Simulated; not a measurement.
Results of a calculation; reference values are marked as such.
Cm60+, configuration [Kr].

Level of theory: scalar-relativistic Kohn-Sham, r2SCAN, spin-polarised, spherical densities, finite nucleus; meta-GGA in the generalised Kohn-Sham scheme; Fermi nuclear charge, rms radius 5.8153 fm (a radial shooting solver on a logarithmic mesh with Libxc functionals).

Energy parts (hartree):
| part | energy |
|---|---|
| total | -28261.2857 |
| kinetic | 34374.4741 |
| electron-nucleus | -67120.2512 |
| Hartree | 4851.0236 |
| exchange-correlation | -366.5322 |

Orbitals (lengths in bohr, moments of r in powers of bohr):
orbital  occ.  eigenvalue (hartree)      <r>
1s          2             -4864.716  0.01280
2s          2             -1030.764  0.05364
2p          6             -866.9486  0.05057
3s          2             -355.3851   0.1367
3p          6             -309.7109   0.1411
3d         10             -273.8950   0.1281
4s          2             -169.4604   0.2732
4p          6             -152.5522   0.2869
4d          0             -138.1723   0.2838
5s          0             -97.87486   0.4606

The highest occupied level is 4p at -4151.2 eV. The electron density at the nucleus is 9.652e+06 e/bohr^3 (large components only). Summed over all electrons, <r^2> = 1.126 bohr^2, which gives a Langevin (diamagnetic) susceptibility term of -0.892 x 10^-6 cm^3/mol.

The calculation behind this needed 0.18 s (wall time) on one thread (processor not recorded).
